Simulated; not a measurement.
Results of a calculation; reference values are marked as such.
Task: The mean radii <r> (bohr) of the occupied orbitals of an atom or ion are listed with their occupations. Level of theory: Dirac Kohn-Sham, LDA (Slater exchange, Perdew-Wang correlation), spin-unpolarised, spherical densities, point nucleus (a radial shooting solver on a logarithmic mesh with Libxc functionals).

| orbital | occ. | <r> |
|---|---|---|
| 1s1/2 | 2 | 0.01258 |
| 2s1/2 | 2 | 0.05196 |
| 2p1/2 | 2 | 0.04177 |
| 2p3/2 | 4 | 0.05271 |
| 3s1/2 | 2 | 0.1357 |
| 3p1/2 | 2 | 0.1271 |
| 3p3/2 | 4 | 0.1467 |
| 3d3/2 | 4 | 0.1261 |
| 3d5/2 | 6 | 0.1318 |
| 4s1/2 | 2 | 0.2935 |
| 4p1/2 | 2 | 0.2910 |
| 4p3/2 | 4 | 0.3291 |
| 4d3/2 | 4 | 0.3236 |
| 4d5/2 | 6 | 0.3346 |
| 4f5/2 | 6 | 0.3190 |
| 4f7/2 | 8 | 0.3244 |
| 5s1/2 | 2 | 0.6010 |
| 5p1/2 | 2 | 0.6213 |
| 5p3/2 | 4 | 0.7022 |
| 5d3/2 | 4 | 0.7741 |
| 5d5/2 | 6 | 0.8023 |
| 6s1/2 | 2 | 1.330 |
| 6p1/2 | 2 | 1.489 |
| 6p3/2 | 4 | 1.764 |
| 5f5/2 | 3.85714 | 1.219 |
| 7s1/2 | 1 | 3.631 |
| 5f7/2 | 5.14286 | 1.270 |
| 7d3/2 | 0.4 | 11.77 |
| 7d5/2 | 0.6 | 12.08 |

Name the element and its charge. Open shells, if any, are shared by 2j + 1.

Result: Z = 97, berkelium, charge 0: Bk in [Rn] 5f9 7s1 7d1. The 1s radius gives Z: for a bare nucleus <r> = (2 gamma + 1)/(2Z) with gamma = sqrt(1 - (Z/c)^2), 0.01244 bohr for Z = 97, and screening makes it slightly larger (0.01258 here). The occupations add up to 97, and the charge is Z minus that.

The calculation behind this took 0.26 s on one thread (processor not recorded).
